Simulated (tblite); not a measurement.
Computed values, GFN2-xTB/tblite, gas phase, harmonic and unscaled. Against measured fundamentals such values can be off by several per cent, at times by over 20. Modes of hydrogen on phosphorus and silicon can be 10 to 20 % off. One conformer each. Thermal functions are those of the rigid rotor and harmonic oscillator, without mixing of conformers.

**Question.** Order these by their ideal-gas entropy at 298.15 K and 1 bar, highest first (J/(mol K)).
A. `FC(F)(F)Cn1cccc1`
B. `C=C(C)[C@@H]1CS[Si@@H](O)C1=C`
C. `C[PH2+]c1ccsc1`
D. `C1[C@@H](C(=C[SiH2]1)[SiH3])CCl`
E. `C=C(Cl)[C@H]1C[SiH2]C[SiH2]1`

**Answer.** B (459.7), D (437.5), E (426.8), A (401.6), C (376.6).

```tsv
SMILES	atoms	mass (u)	symmetry number	modes under 300 cm⁻¹	ZPE (kJ/mol)	S translation (J/(mol K))	S rotation	S vibration	S	Cp
C=C(C)[C@@H]1CS[Si@@H](O)C1=C	22	172.04	1	10	448.5	173.1	127.1	159.6	459.7	201.6
[SiH3]C1=C[SiH2]C[C@@H]1CCl	19	162.01	1	7	355.7	172.3	127.8	137.3	437.5	178.6
C=C(Cl)[C@H]1C[SiH2]C[SiH2]1	19	162.01	1	6	359.9	172.3	126.1	128.4	426.8	180.1
FC(F)(F)Cn1cccc1	16	149.05	1	5	293.1	171.3	123.0	107.4	401.6	145.5
C[PH2+]c1ccsc1	15	131.01	1	5	289.0	169.7	120.1	86.9	376.6	134.3
```

Entropies and Cp are for 298.15 K and 1 bar.

Cost: 5 timed runs behind this (GFN2-xTB harmonic vibrations; inputs of 15 to 22 atoms) needed 0.84 to 5.7 s of wall time each (median 1.4 s), on one thread of various Arm Neoverse and Intel Xeon processors. The hosts were shared, so the times are rough.
